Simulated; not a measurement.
The gradient vanishes at this geometry of [SbH4]−.

```xyz
5

Sb     0.0000     0.0000     0.4093
H      1.6927     0.0000    -0.3007
H      0.0000     1.6927    -0.3007
H     -1.6927     0.0000    -0.3007
H      0.0000    -1.6927    -0.3007
```
Charge -1, spin multiplicity 1.

Problem. Minimum or saddle, according to PBE/def2-TZVPD with def2 ECPs, restricted?

Solution. First-order saddle, 362i cm⁻¹. Harmonic wavenumbers (cm⁻¹): 362i, 757, 926, 926, 1045, 1283 (the lowest ones). The lowest imaginary mode moves mainly H2, H3, H4, H5. Stepping along it and relaxing lowers the energy by 3.20 kcal/mol: the bonds are kept, in a shape that is four-coordinate with largest angles of 160° and 99° (that point against this one: H–Sb 1.73/2.01 against 1.84 Å; sorted bond angles differing by up to 36°), and the point group is then C2v (minimum).
